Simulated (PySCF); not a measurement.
One of the candidates below gave these computed data.

All candidates are C8H12.

* Dipole: 0.27 D [PBE0/pcSseg-1]
* Rotational structure: rotational constants A, B, C: 2.617, 2.558, 2.503 GHz [GFN2-xTB]
* 1H NMR: chemical shifts (computed TMS as zero) by class: 6.66 (2 H), 2.47 (2 H), 1.50 (4 H), 1.28 (4 H) ppm [GIAO PBE0/pcSseg-1]
* 13C NMR: chemical shifts (computed TMS as zero) by class: 143.1 (2 C), 33.3 (2 C), 28.5 (4 C) ppm [GIAO PBE0/pcSseg-1]

Electronic properties: PySCF, gas phase, density fitting. Levels stand in brackets. Geometry: GFN2-xTB; no solvent, vibrations or thermal averaging. Each NMR value is the plain mean over a class of atoms that symmetry, rotation or inversion makes alike.

Question: Which candidate is it?
A. `C=C/C=C\C/C=C/C`
B. `C#CC1CCCCC1`
C. `C1=C[C@H]2CC[C@@H]1CC2`
D. `C=CC(C)(C)C#CC`
E. `C=CC(=C)C1CCC1`

Answer: C. It is `C1=C[C@H]2CC[C@@H]1CC2`. Numbering: `[CH:1]1=[CH:2][C@H:3]2[CH2:4][CH2:5][C@@H:6]1[CH2:7][CH2:8]2`. Its formula, C8H12, gives 3 degrees of unsaturation: 2 rings and 1 π bond in the structure found. 8 carbons fall into 3 classes; from least to most shielded: alkene CH carbon [C1/C2] (143.1 ppm, 2 C), sp3 carbon at a ring junction [C3/C6] (33.3 ppm, 2 C), ring CH2 carbon [C4/C5/C7/C8] (28.5 ppm, 4 C). Hydrogen classes from least to most shielded: 2 H on 2 alkene CH carbons, C1/C2 (6.66 ppm), 2 H on 2 like atoms (sp3 carbon at a ring junction), C3/C6 (2.47 ppm), 4 H on 4 ring CH2 carbons, C4/C5/C7/C8 (1.50 ppm), 4 H on 4 ring CH2 carbons, C4/C5/C7/C8 (1.28 ppm). The optimised geometry has point group C2v and is an asymmetric top.

The others, at the same levels:
- `C=CC(=C)C1CCC1` fails: it has 7 carbon classes against 3; its computed 13C shifts are 160.3 (1 C), 146.0 (1 C), 121.2 (1 C), 120.8 (1 C), 37.0 (1 C), 28.6 (2 C), 18.0 (1 C) ppm, 1H shifts are 6.54 (1 H), 5.39 (1 H), 5.36 (1 H), 5.26 (1 H), 5.22 (1 H), 3.33 (1 H), 2.31 (2 H), 2.05 (1 H), 2.04 (2 H), 1.78 (1 H) ppm and rotational constant A is 3.340 GHz (against 2.617 GHz).
- `C=C/C=C\C/C=C/C` fails: it has 8 carbon classes against 3; its computed 13C shifts are 140.2 (1 C), 139.5 (1 C), 136.7 (1 C), 136.5 (1 C), 134.8 (1 C), 124.4 (1 C), 37.9 (1 C), 22.1 (1 C) ppm, 1H shifts are 7.03 (1 H), 6.22 (1 H), 5.82 (1 H), 5.58 (1 H), 5.52 (1 H), 5.51 (1 H), 5.44 (1 H), 3.00 (2 H), 1.83 (3 H) ppm and rotational constant A is 6.966 GHz (against 2.617 GHz).
- `C=CC(C)(C)C#CC` fails: it has 7 carbon classes against 3; its computed 13C shifts are 153.2 (1 C), 119.5 (1 C), 90.3 (1 C), 88.0 (1 C), 37.0 (1 C), 32.7 (2 C), 4.8 (1 C) ppm, 1H shifts are 5.97 (1 H), 5.97 (1 H), 5.36 (1 H), 2.07 (3 H), 1.29 (6 H) ppm and smallest rotational constant is 1.124 GHz (against 2.503 GHz).
- `C#CC1CCCCC1` fails: it has 6 carbon classes against 3; its computed 13C shifts are 94.0 (1 C), 74.4 (1 C), 37.7 (2 C), 31.4 (1 C), 30.1 (2 C), 29.9 (1 C) ppm, 1H shifts are 2.07 (2 H), 2.05 (1 H), 1.79 (2 H), 1.71 (1 H), 1.45 (1 H), 1.30 (2 H), 1.18 (2 H), 1.14 (1 H) ppm and rotational constant A is 4.292 GHz (against 2.617 GHz).

Each candidate is one conformer, not necessarily the lowest. The conformers computed, where there is a choice (atom-mapped SMILES and torsion angles):
- `[CH2:1]=[CH:2][C:3](=[CH2:4])[CH:5]1[CH2:6][CH2:7][CH2:8]1`: C1–C2–C3–C4 -168°, C2–C3–C5–C6 59°
- `[CH2:1]=[CH:2]/[CH:3]=[CH:4]\[CH2:5]/[CH:6]=[CH:7]/[CH3:8]`: C1–C2–C3–C4 178°, C3–C4–C5–C6 113°, C4–C5–C6–C7 116°
- `[CH2:1]=[CH:2][C:3]([CH3:4])([CH3:5])[C:6]#[C:7][CH3:8]`: C1–C2–C3–C4 120°

The conformers of `C1=C[C@H]2CC[C@@H]1CC2` and `C#CC1CCCCC1` aren't listed.

Run times: 6 timed runs behind this (inputs of 20 atoms) needed 28 s to 3.4 min of wall time each (median 44 s), on one thread of Arm Neoverse V2 or Intel Xeon at 2.5 GHz (where recorded). Some hosts were shared with other jobs.
